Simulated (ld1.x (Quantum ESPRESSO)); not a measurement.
## U (Z = 92): TM pseudisation with LDA (PZ), fully relativistic reference atom.

The input file (ld1.x (Quantum ESPRESSO) 7.5):

```
&input
   title='U', zed=92., rel=2, dft='PZ', iswitch=3,
   config='[Rn] 5f3 6d1 7s1.5 7p0', rel_dist='average',
   nld=7, rlderiv=3.80, eminld=-3.0, emaxld=5.0, deld=0.02
 /
 &inputp
   pseudotype=2, tm=.true., lloc=-1, rcloc=1.85,
   nlcc=.false.,
   file_pseudopw='U.UPF', file_wfcaegen='ae.wfc', file_wfcncgen='nc.wfc', file_beta='beta', file_chi='chi'
 /
4
7S  1  0   1.50   0.00  2.50  2.50  0.0
7P  2  1   0.00   0.00  3.50  3.50  0.0
6D  3  2   1.00   0.00  2.40  2.40  0.0
5F  4  3   3.00   0.00  1.20  1.20  0.0
 &test
   configts(1)='5f3 6d1 7s1.5 7p0'
 /
```

Command:

```bash
ld1.x < U.in > U.out
```

The program printed (shortened: banner, matrices, multipoles, cross overlaps and the repeated all-electron block are left out):

```
Program LD1 v.7.5
     --------------------------- All-electron run ----------------------------

     U
     dirac relativistic calculation

     atomic number is 92.00
     dft =PZ   lsd =0 sic =0 latt =0  beta=0.20 tr2=1.0E-14
     Exchange-correlation= PZ
                           (   1   1   0   0   0   0   0)
     mesh =1291 r(mesh) =  99.80432 a.u. xmin = -7.00 dx = 0.01250
     1 Ry =  13.60569312 eV, c = 137.03599908

     n l j   nl                  e(Ry)          e(Ha)          e(eV)
     Spin orbit split results
     1 0 0.5 1S 1( 2.00)     -8507.6630     -4253.8315   -115752.6520
     2 0 0.5 2S 1( 2.00)     -1589.1126      -794.5563    -21620.9784
     2 1 0.5 2P 1( 2.00)     -1532.3601      -766.1800    -20848.8208
     2 1 1.5 2P 1( 4.00)     -1251.1633      -625.5817    -17022.9442
     3 0 0.5 3S 1( 2.00)      -401.2433      -200.6217     -5459.1936
     3 1 0.5 3P 1( 2.00)      -375.4706      -187.7353     -5108.5379
     3 1 1.5 3P 1( 4.00)      -310.6869      -155.3435     -4227.1112
     4 0 0.5 4S 1( 2.00)      -102.3181       -51.1590     -1392.1086
     4 1 0.5 4P 1( 2.00)       -90.7245       -45.3623     -1234.3702
     4 1 1.5 4P 1( 4.00)       -73.8159       -36.9079     -1004.3164
     3 2 1.5 3D 1( 4.00)      -269.8756      -134.9378     -3671.8445
     3 2 2.5 3D 1( 6.00)      -256.7300      -128.3650     -3492.9896
     5 0 0.5 5S 1( 2.00)       -22.9191       -11.4596      -311.8309
     5 1 0.5 5P 1( 2.00)       -18.4143        -9.2072      -250.5400
     5 1 1.5 5P 1( 4.00)       -14.3901        -7.1951      -195.7877
     4 2 1.5 4D 1( 4.00)       -55.3510       -27.6755      -753.0882
     4 2 2.5 4D 1( 6.00)       -52.2426       -26.1213      -710.7973
     6 0 0.5 6S 1( 2.00)        -3.7304        -1.8652       -50.7546
     5 2 1.5 5D 1( 4.00)        -7.8104        -3.9052      -106.2657
     5 2 2.5 5D 1( 6.00)        -7.2149        -3.6074       -98.1634
     4 3 2.5 4F 1( 6.00)       -27.9546       -13.9773      -380.3413
     4 3 3.5 4F 1( 8.00)       -27.1447       -13.5724      -369.3230
     6 1 0.5 6P 1( 2.00)        -2.4286        -1.2143       -33.0429
     6 1 1.5 6P 1( 4.00)        -1.7698        -0.8849       -24.0790
     5 3 2.5 5F 1( 1.29)        -0.4969        -0.2485        -6.7607
     5 3 3.5 5F 1( 1.71)        -0.4355        -0.2178        -5.9255
     6 2 1.5 6D 1( 0.40)        -0.4055        -0.2027        -5.5169
     6 2 2.5 6D 1( 0.60)        -0.3656        -0.1828        -4.9748
     7 0 0.5 7S 1( 1.50)        -0.5079        -0.2539        -6.9097
     7 1 0.5 7P 1( 0.00)        -0.2859        -0.1429        -3.8897
     7 1 1.5 7P 1( 0.00)        -0.2265        -0.1133        -3.0818
     Averaged results
     1 0     1S 1( 2.00)     -8507.6630     -4253.8315   -115752.6520
     2 0     2S 1( 2.00)     -1589.1126      -794.5563    -21620.9784
     2 1     2P 1( 6.00)     -1344.8956      -672.4478    -18298.2364
     3 0     3S 1( 2.00)      -401.2433      -200.6217     -5459.1936
     3 1     3P 1( 6.00)      -332.2815      -166.1408     -4520.9201
     4 0     4S 1( 2.00)      -102.3181       -51.1590     -1392.1086
     4 1     4P 1( 6.00)       -79.4521       -39.7261     -1081.0010
     3 2     3D 1(10.00)      -261.9882      -130.9941     -3564.5316
     5 0     5S 1( 2.00)       -22.9191       -11.4596      -311.8309
     5 1     5P 1( 6.00)       -15.7315        -7.8658      -214.0385
     4 2     4D 1(10.00)       -53.4860       -26.7430      -727.7137
     6 0     6S 1( 2.00)        -3.7304        -1.8652       -50.7546
     5 2     5D 1(10.00)        -7.4531        -3.7265      -101.4044
     4 3     4F 1(14.00)       -27.4918       -13.7459      -374.0451
     6 1     6P 1( 6.00)        -1.9894        -0.9947       -27.0669
     5 3     5F 1( 3.00)        -0.4618        -0.2309        -6.2835
     6 2     6D 1( 1.00)        -0.3816        -0.1908        -5.1916
     7 0     7S 1( 1.50)        -0.5079        -0.2539        -6.9097
     7 1     7P 1( 0.00)        -0.2463        -0.1232        -3.3511

     final scf error:  4.5E-15 reached in  37 iterations

     Etot =  -56137.357032 Ry,  -28068.678516 Ha, -763787.652519 eV

     Ekin =   68876.212598 Ry,   34438.106299 Ha,  937108.612089 eV
     Encl = -145010.176661 Ry,  -72505.088330 Ha,-1972963.963356 eV
     Eh   =   20925.375862 Ry,   10462.687931 Ha,  284704.242456 eV
     Exc  =    -928.768832 Ry,    -464.384416 Ha,  -12636.543708 eV

     normalization and overlap integrals

     s(1S/1S) =  1.000000  <r> =   0.0136  <r2> =    0.0003  r(max) =   0.0082
     s(2S/2S) =  1.000000  <r> =   0.0565  <r2> =    0.0039  r(max) =   0.0481
     s(2P/2P) =  1.000000  <r> =   0.0458  <r2> =    0.0027  r(max) =   0.0352
     s(2P/2P) =  1.000000  <r> =   0.0560  <r2> =    0.0038  r(max) =   0.0435
     s(3S/3S) =  1.000000  <r> =   0.1472  <r2> =    0.0250  r(max) =   0.1375
     s(3P/3P) =  1.000000  <r> =   0.1383  <r2> =    0.0224  r(max) =   0.1275
     s(3P/3P) =  1.000000  <r> =   0.1567  <r2> =    0.0286  r(max) =   0.1445
     s(4S/4S) =  1.000000  <r> =   0.3201  <r2> =    0.1158  r(max) =   0.3060
     s(4P/4P) =  1.000000  <r> =   0.3184  <r2> =    0.1156  r(max) =   0.3022
     s(4P/4P) =  1.000000  <r> =   0.3551  <r2> =    0.1433  r(max) =   0.3339
     s(3D/3D) =  1.000000  <r> =   0.1351  <r2> =    0.0214  r(max) =   0.1112
     s(3D/3D) =  1.000000  <r> =   0.1405  <r2> =    0.0231  r(max) =   0.1154
     s(5S/5S) =  1.000000  <r> =   0.6672  <r2> =    0.4979  r(max) =   0.6317
     s(5P/5P) =  1.000000  <r> =   0.6943  <r2> =    0.5416  r(max) =   0.6559
     s(5P/5P) =  1.000000  <r> =   0.7741  <r2> =    0.6728  r(max) =   0.7249
     s(4D/4D) =  1.000000  <r> =   0.3518  <r2> =    0.1427  r(max) =   0.3217
     s(4D/4D) =  1.000000  <r> =   0.3628  <r2> =    0.1515  r(max) =   0.3339
     s(6S/6S) =  1.000000  <r> =   1.4725  <r2> =    2.4229  r(max) =   1.3542
     s(5D/5D) =  1.000000  <r> =   0.8682  <r2> =    0.8564  r(max) =   0.7813
     s(5D/5D) =  1.000000  <r> =   0.8966  <r2> =    0.9134  r(max) =   0.8112
     s(4F/4F) =  1.000000  <r> =   0.3521  <r2> =    0.1453  r(max) =   0.2839
     s(4F/4F) =  1.000000  <r> =   0.3576  <r2> =    0.1497  r(max) =   0.2874
     s(6P/6P) =  1.000000  <r> =   1.6490  <r2> =    3.0585  r(max) =   1.4780
     s(6P/6P) =  1.000000  <r> =   1.8922  <r2> =    4.0355  r(max) =   1.6748
     s(5F/5F) =  1.000000  <r> =   1.4695  <r2> =    2.7148  r(max) =   1.0547
     s(5F/5F) =  1.000000  <r> =   1.5217  <r2> =    2.9356  r(max) =   1.0814
     s(6D/6D) =  1.000000  <r> =   2.9973  <r2> =   10.5552  r(max) =   2.3180
     s(6D/6D) =  1.000000  <r> =   3.1663  <r2> =   11.7909  r(max) =   2.4369
     s(7S/7S) =  1.000000  <r> =   3.8729  <r2> =   16.8359  r(max) =   3.3727
     s(7P/7P) =  1.000000  <r> =   4.8445  <r2> =   26.4714  r(max) =   4.1712
     s(7P/7P) =  1.000000  <r> =   5.5208  <r2> =   34.3216  r(max) =   4.7861

     ------------------------ End of All-electron run ------------------------

     --------------------- Generating NC pseudopotential ---------------------

      Generating local potential from pseudized AE potential:
      Matching radius rcloc =   1.8500

      Local pseudo, rcloc= 1.828 Estimated cut-off energy=     7.43 Ry

     Fully relativistic calculation: |psi|^2

     Wfc 7S LC norm =  0.99995899 SC norm =  0.00003953 missing  0.00000149

     Wfc 7P LC norm =  0.99997473 SC norm =  0.00002511 missing  0.00000017

     Wfc 7P LC norm =  0.99998012 SC norm =  0.00001752 missing  0.00000236

     Wfc 6D LC norm =  0.99993127 SC norm =  0.00006870 missing  0.00000003

     Wfc 6D LC norm =  0.99993896 SC norm =  0.00005889 missing  0.00000216

     Wfc 5F LC norm =  0.99970452 SC norm =  0.00029548 missing  0.00000000

     Wfc 5F LC norm =  0.99971992 SC norm =  0.00027985 missing  0.00000023

      Wfc   7S  rcut= 2.530  Using Troullier-Martins method

      Wfc   7P  rcut= 3.502  Using Troullier-Martins method

      Wfc   7P  rcut= 3.502  Using Troullier-Martins method

      Wfc   6D  rcut= 2.407  Using Troullier-Martins method

      Wfc   6D  rcut= 2.407  Using Troullier-Martins method

      Wfc   5F  rcut= 1.195  Using Troullier-Martins method

      Wfc   5F  rcut= 1.195  Using Troullier-Martins method

     ------------------- End of pseudopotential generation -------------------

     Computing logarithmic derivative in   3.79802
     Computing logarithmic derivative in   3.79802
     Computing the partial wave expansion
     R is outside the sphere for l=    0 j= 0.50
     R is outside the sphere for l=    1 j= 0.50
     R is outside the sphere for l=    1 j= 1.50
     R is outside the sphere for l=    2 j= 1.50
     R is outside the sphere for l=    2 j= 2.50
     R is outside the sphere for l=    3 j= 2.50
     R is outside the sphere for l=    3 j= 3.50

     ---------------------- Testing the pseudopotential ----------------------

     U
     dirac relativistic calculation

     atomic number is 92.00   valence charge is  6.00
     dft =PZ   lsd =0 sic =0 latt =0  beta=0.20 tr2=1.0E-14
     mesh =1291 r(mesh) =  99.80432 xmin = -7.00 dx = 0.01250

     n l  j  nl             e AE (Ry)       e PS (Ry)    De AE-PS (Ry)
     4 3 2.5 5F   1( 1.29)       -0.49690       -0.49660       -0.00030
     4 3 3.5 5F   1( 1.71)       -0.43552       -0.43550       -0.00001
     3 2 1.5 6D   1( 0.40)       -0.40548       -0.40548       -0.00001
     3 2 2.5 6D   1( 0.60)       -0.36564       -0.36564        0.00000
     1 0 0.5 7S   1( 1.50)       -0.50786       -0.50785       -0.00000
     2 1 0.5 7P   1( 0.00)       -0.28589       -0.28589       -0.00000
     2 1 1.5 7P   1( 0.00)       -0.22651       -0.22651       -0.00000

     eps = 1.6E-15  iter =  9

     Etot =  -56137.357032 Ry,  -28068.678516 Ha, -763787.652519 eV
     Etotps =   -13.436078 Ry,      -6.718039 Ha,    -182.807153 eV

     Ekin =      34.634212 Ry,      17.317106 Ha,     471.222456 eV
     Encl =     -47.829999 Ry,     -23.915000 Ha,    -650.760293 eV
     Ehrt =      11.860304 Ry,       5.930152 Ha,     161.367659 eV
     Ecxc =      -3.124811 Ry,      -1.562405 Ha,     -42.515217 eV
     Epseu=      -8.975784 Ry,      -4.487892 Ha,    -122.121757 eV

     ---------------------- End of pseudopotential test ----------------------
```

Note: ghost states, extra bound levels that the all-electron valence spectrum of the same l lacks: s at -78.2 eV, p1/2 at -62.2 eV, p3/2 at -44.2 eV, s at -3.6 eV. A true bound ghost makes a file unfit for plane-wave use.

Generation and configuration tests took about 3.4 s on one core of a shared server CPU.
